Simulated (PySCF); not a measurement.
`C[Se@](=O)[C@H]1C=CC1`, C₅H₈OSe

Molfile (atoms numbered from 1):
```
C5H8OSe
     RDKit          3D

 15 15  0  0  0  0  0  0  0  0999 V2000
    1.9703    0.2039    0.3025 C   0  0  0  0  0  0  0  0  0  0  0  0
    1.2929   -0.4540   -1.4241 Se  0  0  0  0  0  4  0  0  0  0  0  0
    1.2628    0.8574   -2.3427 O   0  0  0  0  0  0  0  0  0  0  0  0
   -0.6143   -0.6881   -0.8586 C   0  0  1  0  0  0  0  0  0  0  0  0
   -0.8574   -1.0907    0.5591 C   0  0  0  0  0  0  0  0  0  0  0  0
   -1.4587    0.0550    0.8746 C   0  0  0  0  0  0  0  0  0  0  0  0
   -1.3253    0.6378   -0.5058 C   0  0  0  0  0  0  0  0  0  0  0  0
    1.9223   -0.5811    1.0486 H   0  0  0  0  0  0  0  0  0  0  0  0
    3.0011    0.5112    0.1355 H   0  0  0  0  0  0  0  0  0  0  0  0
    1.3743    1.0645    0.5984 H   0  0  0  0  0  0  0  0  0  0  0  0
   -1.0776   -1.2926   -1.6419 H   0  0  0  0  0  0  0  0  0  0  0  0
   -0.6218   -1.9957    1.0889 H   0  0  0  0  0  0  0  0  0  0  0  0
   -1.9070    0.4482    1.7684 H   0  0  0  0  0  0  0  0  0  0  0  0
   -2.2621    0.8045   -1.0350 H   0  0  0  0  0  0  0  0  0  0  0  0
   -0.7040    1.5276   -0.6012 H   0  0  0  0  0  0  0  0  0  0  0  0
  2  1  1  1
  2  3  2  0
  2  4  1  0
  4  5  1  0
  5  6  2  0
  6  7  1  0
  7  4  1  0
  1  8  1  0
  1  9  1  0
  1 10  1  0
  4 11  1  6
  5 12  1  0
  6 13  1  0
  7 14  1  0
  7 15  1  0
M  END
```

Computed with TDDFT LC-wPBE/def2-SVPD circular dichroism and optical rotation, one conformer, gas phase in PySCF. Geometry: GFN2-xTB.

The molecule is flexible and this is one conformer; a measurement averages over conformers. The calculation is non-relativistic, which matters for the atoms heavier than Zn.

(1) Draw the ECD and absorption spectra from the lowest 16 states, each a Gaussian of half-width 0.35 eV at 1/e height.

Answers

(1) 
| E (eV) | λ (nm) | Δε (L mol⁻¹ cm⁻¹) | ε (L mol⁻¹ cm⁻¹) |
| --- | --- | --- | --- |
| 5.07 | 244 | -0.44 | 160 |
| 5.22 | 237 | -1.00 | 587 |
| 5.37 | 231 | -1.20 | 1590 |
| 5.52 | 224 | +0.11 | 3170 |
| 5.67 | 219 | +2.88 | 4700 |
| 5.82 | 213 | +5.11 | 5450 |
| 5.97 | 208 | +5.38 | 5700 |
| 6.12 | 202 | +4.88 | 6230 |
| 6.27 | 198 | +6.12 | 6720 |
| 6.42 | 193 | +11.05 | 6270 |
| 6.57 | 189 | +18.82 | 5020 |
| 6.72 | 184 | +23.91 | 3850 |
| 6.87 | 180 | +19.73 | 3200 |
| 7.02 | 177 | +4.69 | 3400 |
| 7.17 | 173 | -17.09 | 4690 |
| 7.32 | 169 | -37.22 | 6450 |
| 7.47 | 166 | -44.66 | 7450 |
| 7.62 | 163 | -34.12 | 7380 |
| 7.77 | 159 | -14.23 | 7090 |
| 7.92 | 156 | +0.31 | 7300 |
| 8.07 | 154 | +5.48 | 7670 |

Δε uses R in velocity form, ε uses f in length form. Only the states computed contribute, so the short-wavelength end is incomplete.

Timing: the PySCF run behind this (15 atoms in its input) took 2.1 min on one thread of Arm Neoverse V1, with a peak memory of 0.98 GiB. The host was shared, so the time is rough.
